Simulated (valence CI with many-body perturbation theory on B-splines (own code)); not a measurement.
# Hyperfine factors and g values of Db³⁹⁺

Calculated by configuration interaction combined with many-body perturbation theory (CI+MBPT): six valence electrons over a frozen Dirac-Fock core [Kr] 4d10 4f14, a basis of 9 s, 9 p, 8 d, 6 f, 3 g, 1 h functions for each j, with the one-electron correlation potential Σ1 (screened to all orders), the two-electron term Σ2, the three-electron term Σ3, Breit, model QED; selected single and double excitations, second order for the rest, scaled by the run's own slope (own B-spline code, finite nucleus).

The last digits are not significant, and no measured levels were compared; by estimate large intervals hold to a few tenths of a per cent, small ones and those within an open d or f shell to about a per cent. Among the levels kept, up to 340 cm⁻¹ of a level comes from second order outside the variational space, and about a tenth of that is noise between levels of different J, which matters for small intervals. The list stops below the first excitations out of the core. The start configuration was taken from a lighter ion of the sequence.

A/g_I is the dipole constant over the nuclear g factor μ/I (μ in nuclear magnetons, uniformly magnetised nucleus), B/Q the quadrupole constant per barn. Both hold the static response of the core; the bare values leave it out. Large factors of s and p1/2 electrons are usually good to 5 to 10 %; those of open d and f shells near neutrality can be off by tens of per cent, and small factors of p3/2, d and f electrons come from cancelling terms and can be off by a factor of two or in sign, in half-filled shells by more. B is blank for J = 1/2, where it vanishes, and for nearly pure S terms. Energies count from the lowest level. Levels with J = 0 are left out.

Levels are named by their leading jj configuration (3d3/2^4 stands for four electrons in 3d with j = 3/2), which in mixed levels can hold well under half, so a name can repeat and another be missing.

| Level | E (eV) | g | A/g_I (MHz) | A/g_I bare | B/Q (MHz/b) | B/Q bare |
| --- | --- | --- | --- | --- | --- | --- |
| (5s^2 5p1/2^2 5p3/2^2) J=2 | 0.00 | 1.336 | 56400 | 52000 | 10100 | 9750 |
| (5s^2 5p1/2^2 5p3/2 5d3/2) J=2 | 144.65 | 1.048 | 43700 | 40700 | -2520 | -2520 |
| (5s^2 5p1/2^2 5p3/2 5d3/2) J=1 | 147.49 | 1.110 | 39200 | 36100 | -62200 | -58800 |
| (5s^2 5p1/2^2 5p3/2 5d3/2) J=3 | 147.78 | 1.092 | 42400 | 39400 | 148000 | 141000 |
| (5s^2 5p1/2 5p3/2^3) J=1 | 167.84 | 1.498 | -262000 | -256000 | -69000 | -65900 |
| (5s^2 5p1/2 5p3/2^3) J=2 | 171.11 | 1.156 | 376000 | 361000 | -148000 | -141000 |
| (5s^2 5p1/2^2 5p3/2 5d5/2) J=4 | 175.07 | 1.255 | 26300 | 24300 | 148000 | 140000 |
| (5s^2 5p1/2^2 5p3/2 5d5/2) J=2 | 178.36 | 1.239 | 19300 | 18100 | -89900 | -86200 |
| (5s^2 5p1/2^2 5p3/2 5d5/2) J=3 | 186.27 | 1.210 | 23200 | 21600 | -5120 | -5920 |
| (5s^2 5p1/2^2 5p3/2 5d5/2) J=1 | 189.13 | 1.057 | -29000 | -26500 | 18300 | 16900 |
| (5s 5p1/2^2 5p3/2^3) J=2 | 266.46 | 1.490 | 876000 | 843000 | -136000 | -130000 |
| (5s 5p1/2^2 5p3/2^3) J=1 | 276.07 | 1.176 | -740000 | -717000 | -52600 | -50100 |
| (5s^2 5p1/2^2 5d3/2^2) J=2 | 291.71 | 0.770 | 29100 | 27700 | 698 | 551 |

The run behind this needed 7.1 min of wall time on one thread of Intel Xeon at 2.3 GHz. The host was shared with other jobs, which can slow a run.
